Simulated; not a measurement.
Li, configuration [He] 2s1 (the NIST ground configuration).

Method: non-relativistic Kohn-Sham, PBE, spin-polarised, spherical densities, point nucleus; open shells are filled with parallel spins first; computed with a radial shooting solver on a logarithmic mesh with Libxc functionals.

Energy parts (hartree):
| part | energy |
|---|---|
| total | -7.46218 |
| kinetic | 7.41580 |
| electron-nucleus | -17.12696 |
| Hartree | 4.05129 |
| exchange-correlation | -1.80231 |

Orbitals (lengths in bohr, moments of r in powers of bohr; r(max) is where P^2 peaks; r(90%) holds 90 % of the orbital's charge):
orbital	occ.	eigenvalue (hartree)	r(90%)	<r^4>	<1/r>	r(max)
1s up	1	-1.90129	1.06	0.6041	2.673	0.3610
1s down	1	-1.89298	1.06	0.5988	2.673	0.3613
2s up	1	-0.11862	5.94	531.5	0.3625	3.065

The highest occupied level is 2s up at -3.228 eV. The density falls to 0.001 e/bohr^3 at r = 4.16 bohr. Spin moment in Bohr magnetons: 1. Virial ratio -V/T = 2.00625. The electron density at the nucleus is 14.01 e/bohr^3. The spin density at the nucleus is 0.2220 e/bohr^3 (1s 0.0027, 2s 0.2193), a Fermi contact field of 11.6 T.

Time and hardware: the run behind this took 0.15 s of wall time on one thread (processor not recorded).
